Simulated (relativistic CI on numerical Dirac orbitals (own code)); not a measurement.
## Rn²⁴⁺: sensitivity of the levels to the model

Base calculation: Dirac-Coulomb-Breit CI, separate exchange-only KLI orbitals for each configuration, model QED (radiative potential, 1s self-energy scaled to tabulated hydrogen-like ionisation energies), unscaled Slater integrals.

CI space (outside the closed core [Kr] 4d10): 4f14 5s2, 4f14 5s 5p, 4f14 5s 5d, 4f13 5s2 5p, 4f14 5s 5f, 4f14 5p 5d, 4f14 5s 5g, 4f13 5s2 5d, 4f14 5s 6s, 4f14 5s 6p, 4f14 5p 5g, 4f13 5s2 5f, 4f14 5d 5f, 4f13 5s2 6s, 4f14 5s 6d, 4f13 5s2 6p, 4f14 5p2, 4f13 5p3, 4f13 5p2 5d, 4f14 5d2, 4f13 5p 5d2, 4f13 5d3, 4f14 5f2, 4f13 5p 5f2, 4f13 5d 5f2, 4f14 5p 5f, 4f13 5p2 5f, 4f13 5p 5d 5f, 4f14 5g2, 4f13 5p 5g2, 4f13 5d 5g2, 4f14 5d 5g, 4f13 5p 5d 5g, 4f13 5d2 5g. Double excitations out of closed p, d and f shells are left out; levels of such configurations are missing from the list, as are those of other unlisted configurations, and high levels can miss mixing partners. These lack a partner that the ground configuration has and come out too high: 4f13 5s2 6s, 4f13 5s2 6p, 4f13 5s2 5f.

Variants: (1) configuration mixing switched off. Shifts of the energy above 4f14 5s2 1S_0, in cm⁻¹, for the lowest level and the first level of each name with at least 55 % of one term (blank where a level changes its place among those of its configuration and J or its character, or is not in the variant):

| Level | Base | Δ(1) |
| --- | --- | --- |
| 4f14 5s2 1S_0 | 0 | 0 |
| 4f14 5s 5p 3P°_0 | 392228 | -8184 |
| 4f14 5s 5p 3P°_1 | 424541 | -6201 |
| 4f14 5s 5p 3P°_2 | 753299 | -7831 |
| 4f14 5s 5p 1P°_1 | 831735 | -553 |
| 4f14 5p2 3P_0 | 899188 | -5561 |
| 4f13 5s2 5p 3D_3 | 1000971 | -4395 |
| 4f13 5s2 5p 3G_3 | 1058411 | -4405 |
| 4f14 5p2 3P_1 | 1227744 | -3071 |
| 4f14 5p2 1D_2 | 1234509 | +11245 |
| 4f13 5s2 5p 3G_5 | 1359554 | -2310 |
| 4f13 5s2 5p 3F_4 | 1381540 | -2347 |
| 4f13 5s2 5p 3D_1 | 1407114 | -1755 |
| 4f14 5s 5d 3D_1 | 1484250 | -4651 |
| 4f14 5s 5d 3D_2 | 1494271 | -1821 |
| 4f14 5s 5d 3D_3 | 1549461 | -3847 |
| 4f14 5p2 1S_0 | 1640041 | -806 |
| 4f14 5p 5d 3F°_2 | 1904347 | -5703 |
| 4f14 5p 5d 3F°_3 | 2006863 | -1076 |
| 4f13 5s2 5d 3P°_2 | 2086866 | -575 |
| 4f13 5s2 5d 3P°_1 | 2150101 | -630 |
| 4f13 5s2 5d 3H°_4 | 2153440 | -536 |

At this charge energies of transitions that change n are usually good to better than 1 %, and those within a shell (Δn = 0) to a few per cent.

Ionisation energy from the two ground configurations alone: base 741.262 eV. The NIST ASD value (theoretical) is 760 eV. The gap of more than 2 % comes from missing correlation, or from a tabulated value that is itself an estimate.

LS names give the leading component of a level, which can be under half, so a name can repeat, a term be missing and a line seem to break the LS rules.

Of two timed runs behind this, the shorter needed 16 s of wall time and the longer 17 s, on one thread of Arm Neoverse V1. The hosts were shared, so the times are rough.
